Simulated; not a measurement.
Values are calculated unless marked as measured or tabulated.
Ce I, configuration [Xe] 4f1 5d1 6s2 (the NIST ground configuration). Level of theory: Dirac Kohn-Sham, PBEsol, spin-unpolarised, spherical densities, finite nucleus; open shells fill j = l - 1/2 first; Fermi nuclear charge, rms radius 4.8771 fm (a radial shooting solver on a logarithmic mesh with Libxc functionals).

X-ray form factor f0, the Fourier transform of the density (f0(0) = 58):

| sin(theta)/lambda (1/angstrom) | f0 (electrons) |
|---|---|
| 0.05 | 56.454 |
| 0.1 | 53.117 |
| 0.15 | 49.584 |
| 0.2 | 46.227 |
| 0.25 | 43.052 |
| 0.3 | 40.121 |
| 0.4 | 35.141 |
| 0.5 | 31.145 |
| 0.6 | 27.786 |
| 0.8 | 22.482 |
| 1 | 18.891 |
| 1.25 | 15.989 |
| 1.5 | 13.760 |
| 2 | 9.864 |

The run behind this needed 0.18 s on one thread (processor not recorded).
